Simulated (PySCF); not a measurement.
## Core-level binding energies of `C[N+]#[C-]->[Cu][N]=C=S`

C₃H₃CuN₂S (singlet state).
Bonds: Cu1–C2, Cu1–N8, C2–N3, N3–C4, N8–C9, C9–S10. Hydrogens: H5, H6, H7 on C4.

Computed, not measured: PySCF 2.14.0, delta-SCF UKS SCAN, pcX-2 on the ionised atom (unc-x2c-TZVPall on a metal), pcseg-1 elsewhere, spin-free X2C. Each binding energy is the total energy of the core-ionised species, with the hole localised on one atom, minus that of the ground state; both are solved self-consistently, so orbital relaxation is included.

Problem. List the computed XPS lines with their assignment.

Solution. 
```tsv
atom(s)	bonded to	level	binding energy (eV)	2p1/2 (eV)	above the level's lowest (eV)	count
S10	C	S 1s	2475.44	–	0.00	1
Cu1	N and C	Cu 2p3/2	938.77	959.42	0.00	1
N8	C and Cu	N 1s	403.45	–	0.00	1
C4	N and 3 H	C 1s	294.01	–	+2.62	1
C9	N and S	C 1s	291.39	–	0.00	1
```

Lowest listed C 1s: C9, bonded to N and S. Highest, 2.62 eV above it: C4, bonded to N and 3 H.

Problem. Give the binding energy of C 1s of C9 in hartree and in kJ/mol.

Solution. 291.39 eV = 10.7084 Eh = 28115 kJ/mol.

Problem. Which photon energy gives electrons from C 1s of C9 a kinetic energy of 200 eV, and what is their de Broglie wavelength?

Solution. hν = 291.39 + 200 = 491.39 eV, recoil neglected; λ = 12.264 Å/√(E/eV) = 0.87 Å.

The list is incomplete; no value stands for C 1s of C2 or N 1s of N3 (hole states with ⟨S²⟩ of 1 or more are left out). The 2p values aren't plain energy differences: one relaxed spin-free 2p hole is combined with a matrix within the shell (ground-state 2p orbital-energy differences and spin–orbit coupling). 2p3/2, the mean of its two sublevels, lies a third of the splitting below the shell's mean and 2p1/2 two thirds above it; the statistical areas are 2:1. 2p1/2 minus 2p3/2 (ligand field included): Cu 20.65 eV. Satellites of the metal's 2p lines aren't described. Isolated species at its PBE0-D3(BJ)/def2-SVP geometry, gas phase. Metal 2p energies of this one-determinant scheme are less reliable than its 1s energies.

Run time: the PySCF run behind this (10 atoms in its input) took 2.6 min on one thread of Arm Neoverse N1, with a peak memory of 0.6 GiB. The host was shared with other jobs.
